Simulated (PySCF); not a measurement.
# Calculated NMR parameters of C/C(=N\N(C)C)C(C)(C)C

```yaml
Formula: C8H18N2
SMILES: C/C(=N\N(C)C)C(C)(C)C
Point_group_of_the_computed_structure: C1
Degrees_of_unsaturation: 1
Carbon_signals: 5
Proton_signals: 3
```

Atom-mapped SMILES (the numbers label the heavy atoms): `[CH3:1]/[C:2](=[N:3]\[N:4]([CH3:5])[CH3:6])[C:7]([CH3:8])([CH3:9])[CH3:10]`. Hydrogens are named by the atom that carries them.

PySCF 2.14 calculation with NMR shieldings at KT3/pcSseg-1/GIAO and structure optimised with PBE0-D3(BJ)/def2-SVP; rapidly exchanging positions averaged, a single conformation, gas phase, non-relativistic Hamiltonian.

Scale: ¹H and ¹³C vs TMS; ¹⁵N vs NH3 (reference shieldings calculated alike).

| carbon | δC, type | δH (multiplicity) | HMBC from (2–3 bonds) | span of the C tensor (ppm) |
| --- | --- | --- | --- | --- |
| C1 | 12.4, CH3 | 1.93 (s) | – | 27 |
| C2 | 161.1, C | – | H(C1), H(C8)/H(C9)/H(C10) | 189 |
| C5/C6 | 44.4, CH3 | 2.33 (s) | H(C5)/H(C6) | 66 |
| C7 | 40.8, C | – | H(C1), H(C8)/H(C9)/H(C10) | 25 |
| C8/C9/C10 | 28.7, CH3 | 1.08 (s) | H(C8)/H(C9)/H(C10) | 40 |

Other nuclei:
```
atoms  nucleus                environment  δ (ppm)  σ (ppm)
   N3      ¹⁵N             imine nitrogen    374.8   -112.8
   N4      ¹⁵N  nitrogen bonded to O or N    110.6    151.4
```

- Carbon types of the structure: 2 × C, 6 × CH3, which accounts for all hydrogens.
- δC 161.1: C=N carbon.
- δC 44.4: methyl carbon bonded to N; pulled downfield by the heteroatom.
- δC 40.8: quaternary sp3 carbon; saturated and bonded to C and H only.
- δC 28.7, 12.4: methyl carbon; a saturated carbon with 1 carbon neighbour and no heteroatom attached.
- δH 2.33: hydrogen on a methyl carbon bonded to N; its carbon carries N, hence the downfield position.

Shifts are as computed, not scaled to solution data. Of 1313 compounds with measured shifts, 239 miss one by over three times the rms of a fit or turn the order of signals round; such compounds aren't used in these exercises. Experimental scales use liquid or dissolved standards, which lie at an offset from isolated NH3 (liquid NH3: subtract about 20 ppm). Unscaled 15N shifts of sp2 nitrogen come out 20 to 40 ppm too high even then. No couplings were computed; multiplicities are counted from neighbouring protons, with m where these are inequivalent, close in shift, in a saturated or five-membered ring or joined by F or P, and br s for small geminal =CH2 splittings.

The KT3/pcSseg-1 NMR shielding run behind this (28 atoms in its input) needed 97 s on one thread of Arm Neoverse V1, with a peak memory of 0.96 GiB. The host was shared with other jobs.
